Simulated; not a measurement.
The gradient vanishes at this geometry of [SiH2F]+.

```xyz
4

Si     0.0264     0.0000    -0.0481
F     -0.7017     0.0000     1.2792
H     -0.7999     0.0000    -1.2396
H      1.4753     0.0000     0.0085
```
Charge +1, spin multiplicity 1.

Question: Minimum or saddle, according to Hartree-Fock/def2-TZVP, restricted?

Answer: Minimum. Modes (cm⁻¹): 737, 808, 999, 1129, 2443, 2506.
